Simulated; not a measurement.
Input file for `Cc1cccc2cccnc12`:

```yaml
crystal:
  periodic: [false, false, false]
  atoms:
    - {symbol: C, position_ang: [1.510791, -2.031613, -0.864012]}
    - {symbol: C, position_ang: [0.276493, -1.271845, -0.507831]}
    - {symbol: C, position_ang: [-0.976075, -1.810977, -0.655499]}
    - {symbol: C, position_ang: [-2.140585, -1.094547, -0.319732]}
    - {symbol: C, position_ang: [-2.052955, 0.176778, 0.169936]}
    - {symbol: C, position_ang: [-0.787584, 0.776250, 0.340489]}
    - {symbol: C, position_ang: [-0.625106, 2.082740, 0.840187]}
    - {symbol: C, position_ang: [0.631664, 2.598446, 0.978499]}
    - {symbol: C, position_ang: [1.729488, 1.796792, 0.612817]}
    - {symbol: N, position_ang: [1.624633, 0.580383, 0.145376]}
    - {symbol: C, position_ang: [0.386505, 0.051962, 0.001153]}
    - {symbol: H, position_ang: [2.169799, -2.133364, 0.001100]}
    - {symbol: H, position_ang: [2.088614, -1.502750, -1.625277]}
    - {symbol: H, position_ang: [1.259095, -3.025275, -1.236787]}
    - {symbol: H, position_ang: [-1.072258, -2.820020, -1.042885]}
    - {symbol: H, position_ang: [-3.109515, -1.561879, -0.453471]}
    - {symbol: H, position_ang: [-2.943549, 0.738096, 0.432040]}
    - {symbol: H, position_ang: [-1.502984, 2.661831, 1.108411]}
    - {symbol: H, position_ang: [0.794853, 3.599279, 1.359491]}
    - {symbol: H, position_ang: [2.738678, 2.189722, 0.715963]}
basis:
  gaussian: {orbitals: def2-SVP}
correlation: {method: ccsd_t}
```

```sh
$ dft run in.yaml --threads 4 --pin off --events-out ev --progress --plain --max-ram 46080MiB --backend cuda --devices 0, --max-vram 37GiB
```

Log, shortened:

```
Functional definition: HF
2062 factors; integrals over basis functions are off by at most 1.5e-3 eV
mean field evaluation 1: about -11915.0920 eV, gradient 4.0e1 eV
mean field evaluation 2: about -11915.1109 eV, gradient 4.0e1 eV
mean field evaluation 4: about -11920.1910 eV, gradient 5.8e0 eV
mean field evaluation 8: about -11920.2857 eV, gradient 1.8e-1 eV
mean field evaluation 16: about -11920.2616 eV, gradient 1.8e0 eV
mean field -11920.28599395 eV, -438.0624304177 hartree, gradient 1.7e-6 eV, S^2 0.000000; 0 other end points of the search recorded, 0 dependent functions left out; unrestricted orbitals would lower it
11 core orbitals not correlated: weight in the atoms' cores, before any rotation towards them, 1.000 or more for the frozen orbitals, at most 0.000 for the correlated occupied ones
reference -11920.28599395 eV, -438.0624304177 hartree; 27, 27 occupied and 161, 161 virtual orbitals, 2062 factors
second order -39.75100167 eV of doubles, -0.00000000 eV of singles
cycle   1  -39.84159181 eV  change   -9.1e-2 eV  update   1.6e-1
cycle   2  -40.99135755 eV  change    -1.1e0 eV  update   5.1e-2
cycle   3  -41.25468929 eV  change   -2.6e-1 eV  update   2.2e-2
cycle   4  -41.25836006 eV  change   -3.7e-3 eV  update   6.8e-3
cycle   5  -41.26089043 eV  change   -2.5e-3 eV  update   3.2e-3
cycle   6  -41.26186567 eV  change   -9.8e-4 eV  update   9.5e-4
cycle   7  -41.26153557 eV  change    3.3e-4 eV  update   4.6e-4
cycle   8  -41.26148692 eV  change    4.9e-5 eV  update   1.6e-4
cycle   9  -41.26151353 eV  change   -2.7e-5 eV  update   7.6e-5
cycle  10  -41.26147798 eV  change    3.6e-5 eV  update   2.7e-5
perturbative correction -1.88209396 eV, -0.0691656772 hartree
Total energy: -11963.42956589 eV, -439.6479274427 hartree
```

It took 7 s on 4 threads of an AMD EPYC 7R13 on a shared host and a share of an NVIDIA H100 80 GB, with 1.2 GiB of host memory at the peak.

MP2 recovers 92.1 % of the CCSD(T) correlation energy and the triples give 4.4 %; T1 = 0.0111.
